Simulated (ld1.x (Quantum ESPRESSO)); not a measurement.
## nickel TM: all-electron and pseudo phase curves

nickel, norm-conserving Troullier–Martins (Kleinman–Bylander form), made with ld1.x (Quantum ESPRESSO) 7.5 (PBEsol, fully relativistic). Core [Ne], reference 3s2 3p6 3d8 4s2 4p0. Waves: 3p (bound): rc 1.00 bohr; 3d (bound): rc 1.25 bohr; 3s (bound): rc 1.25 bohr. Local part: the s channel. Core correction: none.

Open shells are filled in proportion to 2j + 1 (rel_dist='average').

Occupied shells without a wave of their own: 4s. They enter only through the test configuration that unscreens the potential.

The phase is arctan(r·u′/u) with u = r·R(r), unwrapped; energies in Ry, scanned from -10 to 5 Ry. A pole is an energy at which the radial function vanishes at the test radius. The pseudo phase is shifted by a multiple of π to meet the all-electron one at the reference energy, and phase errors are pseudo minus all-electron; the curves can meet again beyond the range given. Levels narrower than the energy grid can be missing from the lists of poles.

| channel | radius (bohr) | reference energy (Ry) | poles, all-electron | poles, pseudo | unbroken range about the reference energy with phases within 0.05 rad | phase error 1 Ry above the reference energy (rad) |
| --- | --- | --- | --- | --- | --- | --- |
| s | 1.35 | -8.14 | -7.26 | -7.28 | below -2.0 | -0.004 |
| p1/2 | 1.35 | -5.34 | -4.25 | -4.28 | below 1.0 | -0.004 |
| p3/2 | 1.35 | -5.18 | -4.04 | -4.06 | below 1.1 | -0.004 |
| d3/2 | 1.35 | -0.66 | 0.92 | 0.88 | the whole range | -0.004 |
| d5/2 | 1.35 | -0.65 | 0.96 | 0.92 | the whole range | -0.004 |

The potential misses its own reference levels by up to 1.1 eV, so it is not fit for use.

Phases in the d3/2 channel:

```
E (Ry)  all-electron  pseudo
-10.00         1.334   1.332
 -9.52         1.328   1.326
 -9.04         1.321   1.319
 -8.56         1.313   1.311
 -8.08         1.305   1.303
 -7.60         1.296   1.293
 -7.12         1.285   1.282
 -6.64         1.274   1.270
 -6.16         1.260   1.256
 -5.68         1.244   1.240
 -5.20         1.225   1.221
 -4.72         1.202   1.197
 -4.24         1.173   1.168
 -3.76         1.136   1.130
 -3.28         1.084   1.078
 -2.80         1.009   1.001
 -2.32         0.887   0.878
 -1.84         0.661   0.651
 -1.36         0.184   0.175
 -0.88        -0.585  -0.586
 -0.40        -1.115  -1.116
  0.08        -1.367  -1.370
  0.56        -1.503  -1.508
  1.04        -1.589  -1.596
  1.52        -1.650  -1.660
  2.00        -1.698  -1.710
  2.48        -1.740  -1.754
  2.96        -1.778  -1.796
  3.44        -1.815  -1.836
  3.92        -1.853  -1.879
  4.40        -1.894  -1.925
  4.88        -1.939  -1.979
```

Timing: the calculation behind this needed 1.9 s on one thread (processor not recorded).
